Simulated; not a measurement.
```yaml
crystal:
  periodic: [false, false, false]
  atoms:
    - {symbol: Cu, position_ang: [-1.285539, -1.408518, -0.009208]}
    - {symbol: Cu, position_ang: [-1.256578, 1.147013, -0.028095]}
    - {symbol: Cu, position_ang: [1.285532, 1.408512, 0.009524]}
    - {symbol: Cu, position_ang: [1.256589, -1.147024, 0.027766]}
    - {symbol: Br, position_ang: [3.186695, 0.121403, 0.024441]}
    - {symbol: Br, position_ang: [0.168659, -3.184214, 0.050137]}
    - {symbol: Br, position_ang: [-3.185954, -0.121764, -0.072089]}
    - {symbol: Br, position_ang: [-0.169394, 3.184591, -0.002475]}
basis:
  gaussian: {orbitals: def2-TZVP, initial_orbitals: start.molden}
total_charge: 1
magnetization: {spin_polarized: true, initial_magnetization: 1}
hamiltonian: {xc: pbe0, dispersion: d4}
scf: {omitted_lower_state_checks: [starts]}
output: {orbitals: {seedname: orbitals}}
```

The file start.molden holds the orbitals of an earlier run on this structure, at another level or in another basis.

```sh
$ dft run in.yaml --threads 4 --pin off --events-out ev --progress --plain --max-ram 6963MiB
```

Question: Does this run fit into the memory that it is given?

Answer: No. It has 372 basis functions, and the program plans for 8 GiB where 7 GiB are given.

Time and hardware: the PBE0-D4/def2-TZVP single point behind this (8 atoms in its input) lasted 7.5 s of wall time on 4 threads of Arm Neoverse V1. The host was shared, so the time is rough. The program was a development build.
